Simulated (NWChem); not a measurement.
Species: AlNH3ClF2; SMILES of its parts N.[F][Al]([F])[Cl]

```xyz
8

Al    -0.0024    -0.2869     0.2666
F      1.4132    -0.9283     0.8743
F     -1.4272    -0.9338     0.8464
Cl    -0.0020     1.7794    -0.1743
N      0.0168    -1.0892    -1.5740
H     -0.7819    -0.7711    -2.1265
H     -0.0208    -2.1102    -1.5352
H      0.8635    -0.8301    -2.0841
```
Atoms are numbered in this order, from 1.

This is a stationary point of PBE0/def2-SVP (NWChem), point group C1. 

Is it a minimum? If not, what does it relax to?

No. It has an imaginary frequency of 115i cm⁻¹. Following that mode (on a finer grid) lowers the energy by 0.7 kcal/mol and ends, with real frequencies alone, at point group Cs:
```xyz
8

Al     0.0175    -0.2555     0.2707
F      1.5518    -0.6964     0.7626
F     -1.2558    -1.0992     0.9469
Cl    -0.3031     1.7953    -0.1307
N      0.0125    -1.0621    -1.5665
H     -0.1363    -0.3529    -2.2866
H     -0.7309    -1.7593    -1.6434
H      0.9048    -1.5251    -1.7508
```
